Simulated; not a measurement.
`CB(Cl)Cl`, relaxed with RKS PBE-D4/def2-SVP in the Gaussian-basis code of the program from a rough embedded geometry. The force threshold is 0.03 eV/Å; the program also tests the step.

The species carries charge 0 and has multiplicity 1.

Start:

```xyz
7

C    -0.371    0.653   -0.059
B     0.415   -0.685    0.088
Cl    0.320   -1.672    1.645
Cl    1.531   -1.204   -1.312
H    -1.130    0.529   -0.943
H    -1.027    0.855    0.848
H     0.262    1.524   -0.267
```

Problem. By how much does the energy fall, and how many steps does the optimiser take? (Estimate.)

Solution. The calculation gave: 26.82 kJ/mol, in 5 steps, 1 of them rejected.

Problem. Which bonds change most? (Best estimate.)

Solution. The program gave: B2–Cl4 from 1.863 to 1.767 Å; B2–Cl3 from 1.847 to 1.765 Å; C1–H5 from 1.171 to 1.112 Å; C1–H6 from 1.137 to 1.106 Å.

Problem. Give the relaxed structure. (An estimate is asked.)

Solution. Computed: 
```xyz
7

C    -0.410    0.639   -0.052
B     0.430   -0.671    0.094
Cl    0.322   -1.697    1.526
Cl    1.522   -1.186   -1.197
H    -1.125    0.522   -0.896
H    -0.982    0.901    0.858
H     0.243    1.492   -0.333
```
